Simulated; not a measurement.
Species: the radon ion Rn+. Configuration: [Xe] 4f14 5d9 6s2 6p5 7p1 (not the ground configuration).

Method: Dirac Kohn-Sham, PBE, spin-unpolarised, spherical densities, finite nucleus; open shells are shared between the two j in proportion to 2j + 1; Fermi nuclear charge, rms radius 5.6915 fm; computed with a radial shooting solver on a logarithmic mesh with Libxc functionals.

Energy parts (hartree):
part                       energy
total                 -23609.4868
kinetic                27967.9656
electron-nucleus      -60082.5882
Hartree                 8928.4518
exchange-correlation    -423.3160

Orbitals (lengths in bohr, moments of r in powers of bohr):
| orbital | occ. | eigenvalue (hartree) | <r^4> |
|---|---|---|---|
| 1s1/2 | 2 | -3615.305 | 2.787e-07 |
| 2s1/2 | 2 | -658.4239 | 0.00003909 |
| 2p1/2 | 2 | -633.8742 | 0.00002275 |
| 2p3/2 | 4 | -532.7984 | 0.00003891 |
| 3s1/2 | 2 | -162.0676 | 0.001400 |
| 3p1/2 | 2 | -150.8485 | 0.001201 |
| 3p3/2 | 4 | -127.9873 | 0.001780 |
| 3d3/2 | 4 | -109.6458 | 0.001149 |
| 3d5/2 | 6 | -104.8587 | 0.001290 |
| 4s1/2 | 2 | -39.24153 | 0.02967 |
| 4p1/2 | 2 | -34.28052 | 0.03080 |
| 4p3/2 | 4 | -28.53334 | 0.04449 |
| 4d3/2 | 4 | -20.47328 | 0.04921 |
| 4d5/2 | 6 | -19.40217 | 0.05472 |
| 4f5/2 | 6 | -8.88125 | 0.06973 |
| 4f7/2 | 8 | -8.62221 | 0.07363 |
| 5s1/2 | 2 | -8.14954 | 0.6152 |
| 5p1/2 | 2 | -6.34331 | 0.7795 |
| 5p3/2 | 4 | -5.12828 | 1.149 |
| 5d3/2 | 3.6 | -2.51516 | 2.378 |
| 5d5/2 | 5.4 | -2.34630 | 2.695 |
| 6s1/2 | 2 | -1.37981 | 17.94 |
| 6p1/2 | 1.66667 | -0.91398 | 31.92 |
| 6p3/2 | 3.33333 | -0.74027 | 50.26 |
| 6d3/2 | 0 | -0.25151 | 396.1 |
| 6d5/2 | 0 | -0.24036 | 459.2 |
| 7s1/2 | 0 | -0.29360 | 743.6 |
| 7p1/2 | 0.333333 | -0.20606 | 1612 |
| 7p3/2 | 0.666667 | -0.18535 | 2207 |

The highest occupied level is 7p3/2 at -5.044 eV. The configuration is held as typed, so some empty levels lie below it. The density falls to 0.001 e/bohr^3 at r = 4.68 bohr. The electron density at the nucleus is 3.76e+06 e/bohr^3. Summed over all electrons, <r^2> = 95.79 bohr^2, which gives a Langevin (diamagnetic) susceptibility term of -75.9 x 10^-6 cm^3/mol.

Timing: the calculation behind this needed 0.18 s on one thread of Arm Neoverse V2. The host was shared with other jobs.
